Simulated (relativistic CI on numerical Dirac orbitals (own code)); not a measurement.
Radial Dirac CI calculation of Sc¹⁹⁺.

Command:

```sh
python run_levels.py task.json out
```

Input:

```
atom Sc  Z=21  charge=19  electrons=2
nucleus A=45  rms_radius_fm=3.5459
hamiltonian dirac-coulomb  breit=on  qed=on  c_scale=1
orbitals kli  potential=per-configuration
slater_scale 1
correlation none
mixing on
grid step=0.0125 r_max=8.25
scf mixing=0.4 start=green max_iterations=150 tolerance=2e-08 node_fill=0.5
configurations
  1s2
end
```

Output:

```
SCF 1: 1s2
 iter      energy (Ha)   residual   last orbital (Ha)
    1      -430.372439   7.62e-01   -220.64524
    2      -430.449141   4.57e-01   -215.82203
    3      -430.491678   2.25e-03   -208.71134
    4      -430.491686   7.48e-05   -208.74024
    5      -430.491686   9.79e-07   -208.73908
    6      -430.491686   4.60e-08   -208.73909
    7      -430.491686   1.50e-10   -208.73909
orbital energies (Ha): 1s -208.7391
configuration averages (Ha): Dirac-Coulomb, Breit, QED
  1s2                           -430.491686    0.118629    0.135644
levels: no., configuration, term, J, E (cm-1), weight
   1 1s2                    1S   0                0.0  1.00
lowest total energy -430.237413 Ha
end: converged
```

Against the reference input this run has: node fill of the KLI weights 0.5, end of the grid at 8.25 bohr. The reference run ends at -430.237413 Ha with Breit and QED terms. The change (node fill of the KLI weights 0.5, end of the grid at 8.25 bohr) leaves the energy and the levels as they were.
